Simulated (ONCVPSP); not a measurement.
An all-electron radial function and its pseudo partner (Fr (Z = 87))

Columns: radius, all-electron u(r) and pseudo u(r) of the 6s shell (level -31.01 eV) of francium in the configuration [Xe] 4f14 5d10 6s2 6p6 7s0.5; PBEsol, scalar-relativistic, ONCV scheme, ONCVPSP 4.0.1.

```tsv
r (bohr)	all-electron	pseudo
0.173	-0.0246	0.1381
0.345	0.1872	0.2715
0.518	-0.4003	0.3976
0.690	-0.4206	0.5110
0.862	-0.0465	0.6083
1.035	0.3745	0.6859
1.208	0.6805	0.7403
1.380	0.8464	0.7693
1.553	0.9007	0.7730
1.725	0.8791	0.7528
1.898	0.8126	0.7117
2.070	0.7243	0.6548
2.242	0.6290	0.5869
2.415	0.5352	0.5132
2.588	0.4487	0.4390
2.760	0.3721	0.3688
2.932	0.3058	0.3050
3.105	0.2491	0.2490
3.278	0.2016	0.2016
3.450	0.1626	0.1626
3.623	0.1304	0.1304
3.795	0.1043	0.1043
3.968	0.0831	0.0831
4.140	0.0662	0.0662
4.312	0.0525	0.0525
4.485	0.0416	0.0416
```

**Question.** How many radial nodes do the two functions have?

**Answer.** The all-electron 6s function has n − l − 1 = 5 (the table is too coarse to show those close to the nucleus); the pseudo-wave has 0, since the states of the same l below it are removed with the core.

**Question.** At about which radius was the pseudo-wave matched?

**Answer.** 3.30 bohr. The columns agree to 0.0005 from 3.10 bohr on; several derivatives are matched, so the curves merge somewhat inside the radius.

**Question.** Is the pseudo-wave norm-conserving?

**Answer.** Yes: the ONCV scheme keeps the norm inside the radius equal to the all-electron one, which fixes the energy derivative of the logarithmic derivative at the level.

Cost: the ONCVPSP run behind this took 6.2 s of wall time on one thread (processor not recorded).
